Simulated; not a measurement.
Consider the redistribution: `Cl[SiH2]C[SiH2]Cl` + `CN([SiH3])[SiH3]` → `CN([SiH3])[SiH2]Cl` + `[SiH3]C[SiH2]Cl`.

Calculated with an electronic-structure code (gas phase, PBE0-D4/def2-TZVP geometries, no zero-point term in ΔE). CBS: MP2 limit from def2 TZ/QZ plus the TZ coupled-cluster correction, frozen cores. DFT in def2-TZVPP. B3LYP here is the variant with VWN-RPA as its local correlation; programs differ in this. Each species was taken in one conformer, which may not be the lowest.

```json
{"level": "B97M-V", "ΔE (kJ/mol)": "-13.8"}
{"level": "B3LYP-D4", "ΔE (kJ/mol)": "-15.5"}
{"level": "PBE0", "ΔE (kJ/mol)": "-14.2"}
{"level": "MP2/def2-SVP", "ΔE (kJ/mol)": "-16.2"}
```

What does CCSD(T)/CBS give? (Estimate.)

Computed: -15.0 kJ/mol. The listed levels differ from it by 1.2, -0.5, 0.8, -1.2 kJ/mol.

What do rigid-rotor, harmonic-oscillator terms from PBE0-D4/def2-TZVP frequencies (298.15 K, 1 bar) make of the CCSD(T)/CBS value? (An estimate is asked.)

Computed: ΔZPE = +0.7 kJ/mol, ΔH = -14.6 kJ/mol, ΔS = 1 J/(mol·K), ΔG = -14.9 kJ/mol. Modes under 50 cm⁻¹ make the entropy rough.

Largest T1 diagnostic among the species: 0.011.

Leaving LDA and LC-ωPBE aside and taking each functional with its dispersion term where it has one, the values, not all of them listed here, spread over 2.4 kJ/mol, from BLYP-D4 to B97M-V. In def2-TZVPP, CCSD(T) changes the Hartree–Fock value by −3.1 kJ/mol (the triples alone add −0.6 kJ/mol) and MP2 changes it by −3.1 kJ/mol.

CCSD(T)/CBS has its own doubt, a few kJ/mol and more with outer-core shells, so smaller differences from it don't rank the levels.

Wall times of runs on species here (11 to 13 atoms): BLYP-D4/def2-TZVPP single point (4 runs), 1.1 to 6.5 s each on 2 to 4 threads; PBE0-D4/def2-TZVP vibrational analysis (4 runs), 87 s to 3.5 min each on 2 to 4 threads, plus one NVIDIA H100 GPU for one of the runs. They ran on AMD EPYC 9R45 or Intel Xeon Platinum 8488C (where recorded). Some hosts and some GPUs were shared, and the program was a development build.
